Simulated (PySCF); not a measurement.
# How does the mean 1H shielding change from PBE0/def2-SVP to PBE0/cc-pVTZ?

PySCF (NMR shieldings with GIAOs, density fitting), isolated neutral molecules in closed-shell states, PBE0-D3(BJ)/def2-SVP geometries kept fixed through all settings. Basis functions per molecule: 94–127 in def2-SVP, 212–284 in cc-pVTZ.

Mean 1H shielding (ppm):

```json
{"molecule": "FC/C(F)=C(\\F)[SiH3]", "PBE0/def2-SVP": "26.82", "PBE0/cc-pVTZ": "26.70"}
{"molecule": "C[O+]([BH2-]F)CF", "PBE0/def2-SVP": "27.31", "PBE0/cc-pVTZ": "27.06"}
{"molecule": "[SiH3]n1cnnc1", "PBE0/def2-SVP": "25.29", "PBE0/cc-pVTZ": "24.98"}
{"molecule": "FC(F)[C@@]1(F)C[SiH2]1", "PBE0/def2-SVP": "28.50", "PBE0/cc-pVTZ": "28.32"}
{"molecule": "B[C@H]1C=C1B(Cl)Cl", "PBE0/def2-SVP": "25.08", "PBE0/cc-pVTZ": "24.97"}
{"molecule": "[BH3-][O+](C)C(F)F", "PBE0/def2-SVP": "27.60", "PBE0/cc-pVTZ": "27.43"}
{"molecule": "FC(F)(F)[C@H]1C[SiH2]1", "PBE0/def2-SVP": "29.67", "PBE0/cc-pVTZ": "?"}
{"molecule": "BC[SiH2]Cl", "PBE0/def2-SVP": "26.18", "PBE0/cc-pVTZ": "26.11"}
{"molecule": "C=CC[Si](F)(F)F", "PBE0/def2-SVP": "27.49", "PBE0/cc-pVTZ": "27.12"}
{"molecule": "C=C([SiH3])C(F)(F)F", "PBE0/def2-SVP": "26.21", "PBE0/cc-pVTZ": "26.08"}
```

Question: Predict the missing value of `FC(F)(F)[C@H]1C[SiH2]1` from the other molecules.

Answer: The basis change moves the other 9 molecules by -0.19 ppm on average (standard deviation 0.10), which puts `FC(F)(F)[C@H]1C[SiH2]1` at 29.67 − 0.19 = 29.48 ppm. A straight line through the pairs, y = 0.982x + 0.30, gives 29.43 ppm. The run gave 29.45 ppm: the mean change misses by 0.03, the line by 0.02 ppm.

Question: Which of the two rules would one have trusted beforehand?

Answer: Leaving out each listed molecule in turn and predicting it from the rest, the mean change misses by 0.090 ppm on average and the line by 0.104; so neither has a clear lead.

Question: How even is the effect, and which conclusions about the order would change?

Answer: Among the 9 molecules with both values given it runs from -0.37 ppm for `C=CC[Si](F)(F)F` to -0.07 ppm for `BC[SiH2]Cl`; `FC(F)(F)[C@H]1C[SiH2]1` moves by -0.22 ppm, inside this range. The change is of one sign for all of them. Of the 36 pairs among the 9, 1 changes order, the widest-spaced at PBE0/def2-SVP being `BC[SiH2]Cl` and `C=C([SiH3])C(F)(F)F`, 0.03 ppm apart there.

Neither level serves as a reference here, and other classes of molecule may behave otherwise.

Wall time of the runs with 10 to 13 atoms in the input: PBE0/def2-SVP NMR shielding (10 runs), 6.3 to 17 s each; PBE0/cc-pVTZ NMR shielding (10 runs), 20 to 61 s each. They ran on one thread of various Arm Neoverse and Intel Xeon processors. This isn't a like-for-like benchmark. The hosts were shared with other jobs.
